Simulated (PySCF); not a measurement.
**Does the structure fit the spectrum?**

A compound C₇H₁₀OSi gives the data below (simulated from a calculation) and was assigned the structure `C=C[C@H](C)C1=C[SiH2]C1=O`.

¹³C{¹H} NMR (computed): δ 235.7 (C), 184.3 (C), 147.8 (CH), 145.3 (CH), 125.9 (CH2), 50.0 (CH2), 15.3 (CH2).

¹H NMR (300 MHz, computed): δ 6.43 (s, 1H), 5.95 (m, 1H), 5.65 (m, 1H), 5.54 (m, 1H), 4.08 (m, 2H), 3.30 (d, 2H), 1.85 (m, 2H).

Non-relativistic Hamiltonian, gas phase, averaged over atoms made equivalent by symmetry, fast rotation or ring inversion, one computed conformer. Geometry: GFN2-xTB; shielding tensors at PBE0/pcSseg-1 (GIAO); PySCF 2.14.

References, each an isolated molecule treated in the same way: ¹H (31.72 ppm) and ¹³C (186.93 ppm) against TMS.

Problem. Compare with the shifts computed for the proposed structure, pairing carbons in order of shift.

Solution. Atom-mapped SMILES (the numbers label the heavy atoms): `[CH2:1]=[CH:2][C@H:3]([CH3:4])[C:5]1=[CH:6][SiH2:7][C:8]1=[O:9]`; H(Xn) means a hydrogen on atom n.

| atom | computed for proposal | given list | difference |
| --- | --- | --- | --- |
| C8 | 224.1 | 235.7 | -11.6 |
| C5 | 194.0 | 184.3 | +9.7 |
| C6 | 175.0 | 147.8 | +27.2 |
| C2 | 149.4 | 145.3 | +4.1 |
| C1 | 120.5 | 125.9 | -5.4 |
| C3 | 52.1 | 50.0 | +2.1 |
| C4 | 21.7 | 15.3 | +6.4 |

The rms difference is 12.3 ppm and the largest +27.2 ppm at C6 (β carbon of a C=C–C=O unit). The carbon types in order of shift don't match either: C, C, CH, CH, CH2, CH, CH3 for the proposal against C, C, CH, CH, CH2, CH2, CH2 in the data. The proposal doesn't fit.

Problem. Which isomer fits?

Solution. `InChI=1S/C7H10OSi/c1-2-3-6-4-7(8)9-5-6/h2,4H,1,3,5,9H2`.

- Carbon types of the structure: 2 × C, 2 × CH, 3 × CH2, leaving 2 H on heteroatoms.
- δC 184.3: β carbon of a C=C–C=O unit; conjugation with the carbonyl draws π density from the β position.
- δC 147.8: α carbon of a C=C–C=O unit; an sp2 carbon of a C=C bond.
- δC 145.3: alkene CH; an sp2 carbon of a C=C bond.
- δC 125.9: terminal =CH2 carbon; the olefinic region.

Other isomers checked: C=C(C#C[SiH2]C)C(C)=O (rms 27.6 ppm).

The data come from this structure; uniqueness wasn't tested.

Shifts are as computed. Against solution values, carbons near 30 ppm lie about +3 ppm off and those near 130 ppm about +5 ppm. Of 1211 compounds with measured shifts, 218 miss one by over three times the rms of a fit or turn the order of signals round; such compounds aren't used in these exercises. Multiplicities follow the n + 1 count of equivalent neighbours, as no J values were calculated; m marks all less simple cases, F and P coupling included.

Cost: 3 timed runs behind this (PBE0/pcSseg-1 NMR shielding; inputs of 19 atoms) took 35 to 91 s of wall time each, on one thread of various Arm Neoverse and Intel Xeon processors. The hosts were shared with other jobs.
